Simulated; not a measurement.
The numbers below are computed, except where a source is named.
Valence configurations of the uranium ion U+ (all share [Rn]). Level of theory: scalar-relativistic Kohn-Sham, LDA (Slater exchange, Perdew-Wang correlation), spin-unpolarised, spherical densities, finite nucleus; Fermi nuclear charge, rms radius 5.8571 fm (a radial shooting solver on a logarithmic mesh with Libxc functionals). Energies are relative to 5f3 7s2; eigenvalues in eV.

valence,E (eV),e(5f),e(6d),e(7p),e(7s)
5f3 7s2,0.000,-10.878,-,-,-10.139
5f5,3.871,-3.964,-,-,-
5f2 7s2 7p1,7.419,-17.017,-,-7.161,-12.096
5f3 7s1 7p1,4.323,-12.199,-,-6.544,-10.937
5f3 7s1.5 7p0.5,2.145,-11.547,-,-6.229,-10.550
5f1 7s2 7p2,20.021,-23.592,-,-8.288,-13.936
5f1 7s1.5 7p2.5,22.866,-24.199,-,-8.538,-14.270
5f1 6d0.5 7s1.5 7p2,19.499,-22.750,-14.571,-8.115,-13.632
5f3 6d1 7s1,1.334,-9.604,-8.097,-,-9.553
5f2 6d1 7s2,3.106,-14.198,-9.990,-,-10.699

NIST lists [Rn] 5f3 7s2 as the ground configuration; this level of theory agrees among the configurations tried. The energies are those of spherical spin-averaged densities, not of single terms.

Timing: 10 timed runs behind this needed 0.22 to 0.25 s of wall time each (median 0.23 s), on one thread (processor not recorded).
